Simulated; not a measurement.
A set of 12 reactions (group exchange), with CCSD(T)/CBS values in kJ/mol:

```
                                                                                         reaction      ΔE
                                             `OB1CC1` + `[CH3][GaH2]` → `[CH3][GaH][B]1CC1` + H₂O    99.8
                   `Cl[SiH2][GeH3]` + `F/C=C(\F)C(F)(F)F` → `F[SiH](Cl)[GeH3]` + `F/C=C(\F)C(F)F`  -171.4
                                `O=[C](S)[SbH2]` + `CC[O][GaH2]` → `[GaH2][O][SbH2]` + `CCC(=O)S`  -102.6
                                                            `CNBCBr` + SiH₄ → `CNB[SiH3]` + `CBr`    18.9
                                               `[SiH3]OBCl` + `O[SiH3]` → `O[SiH2]BO[SiH3]` + HCl   131.8
`C[O][Zr]([OH])([OH])[SH]` + `[OH][AlH][OH]` → `[CH3][Al]([OH])[OH]` + `[OH][Zr]([OH])([OH])[SH]`   -91.9
        `C[SiH2][SiH]1[CH2][AlH]1` + `[SiH3][SiH3]` → `[SiH3][SiH2][SiH]1[CH2][AlH]1` + `C[SiH3]`    -8.6
                                                      `[SiH3]OBCl` + `C=C` → `C=CBCl` + `O[SiH3]`   114.1
                             `C[C](=N)[AlH2]` + `CO[SiH](C)Cl` → `CC[SiH](Cl)OC` + `N=[CH][AlH2]`    30.9
                                                      `C[SiH](O)S` + `C#N` → `C[SiH](S)C#N` + H₂O    58.9
                          `BN[SiH](C)Cl` + `Cl[CH2][SnH3]` → `[BH2][SnH2][CH2]Cl` + `C[SiH](N)Cl`   130.4
                                                    `OB1CC1` + `C=C(O)Br` → `BrB1CC1` + `C=C(O)O`    25.2
```

Program: an electronic-structure code. Geometries: PBE0-D4/def2-TZVP. ΔE: electronic, gas phase. CCSD(T)/CBS adds triple-zeta CCSD(T) − MP2 to the extrapolated MP2 energy (def2 sets, frozen cores). This one scheme is used for every species. Double bonds are as drawn, so ΔE can hold a change between cis and trans. Functionals use def2-TZVPP. B3LYP here is the variant with VWN-RPA as its local correlation; programs differ in this. def2 core potentials past Kr. For Br, Ga, Ge, Sb, Sn, Zr outer-core shells are correlated without core-valence functions, which leaves a few kJ/mol of doubt a bond. Scalar relativity is left out up to krypton. Each species was taken in one conformer, which may not be the lowest. Close contacts that the SMILES don't draw, and that count in the energies: Cl···B 2.10 Å in `[BH2][SnH2][CH2]Cl`.

Q: Give the mean, mean absolute and largest difference (level minus CCSD(T)/CBS, kJ/mol) for: PBE-D4, r2SCAN-D4, PBE0-D4, B3LYP-D4, ωB97X-V, ωB97M-V, B2PLYP, PBE, r2SCAN, HF/def2-TZVPP, MP2/def2-TZVPP, SCS-MP2/def2-TZVPP, HF/def2-QZVPP, CCSD/CBS(def2). (Estimate.)

A: The calculation gave: 
```tsv
level	mean	mean absolute	largest
PBE-D4	0.4	7.4	16.7
r2SCAN-D4	2.5	4.5	13.0
PBE0-D4	0.4	5.5	15.4
B3LYP-D4	4.5	4.7	13.6
ωB97X-V	3.0	4.9	13.7
ωB97M-V	3.6	4.0	16.6
B2PLYP	4.0	4.3	15.9
PBE	0.5	7.7	16.4
r2SCAN	2.6	4.8	12.9
HF/def2-TZVPP	8.6	14.1	51.9
MP2/def2-TZVPP	1.8	2.9	9.6
SCS-MP2/def2-TZVPP	3.4	4.4	12.0
HF/def2-QZVPP	8.6	14.1	52.3
CCSD/CBS(def2)	0.3	1.8	6.8
```

The largest T1 diagnostic in the set is 0.017, for `O=[C](S)[SbH2]` (customary mark 0.02).

CCSD(T)/CBS is a level of theory with its own doubt, and the functionals carry their triple-zeta basis error, so these figures describe this set and don't rank the functionals.

Wall-clock times of runs on species here (2 to 15 atoms): PBE-D4/def2-TZVPP single point (44 runs), 0.25 to 16 s each on 2 to 8 threads, plus one NVIDIA H100 GPU for one of the runs; B3LYP-D4/def2-TZVPP single point (44 runs), 0.25 to 18 s each on 2 to 8 threads, plus one NVIDIA H100 GPU for one of the runs; B97M-V/def2-TZVPP single point (37 runs), 0.55 to 30 s each on 2 to 8 threads, plus one NVIDIA H100 GPU for one of the runs; wB97M-V/def2-TZVPP single point (44 runs), 0.55 to 35 s each on 2 to 8 threads, plus one NVIDIA H100 GPU for one of the runs; PBE0-D4/def2-TZVP relaxation (44 runs), 0.65 s to 3.4 min each on 2 to 8 threads, plus one NVIDIA H100 GPU for 3 of the runs; PBE0-D4/def2-TZVP vibrational analysis (36 runs), 0.8 s to 4 min each on 2 to 8 threads, plus one NVIDIA H100 GPU for 2 of the runs. They ran on various AMD EPYC, Arm Neoverse and Intel Xeon processors (where recorded). Some hosts and some GPUs were shared, so the times are rough. The program was a development build.
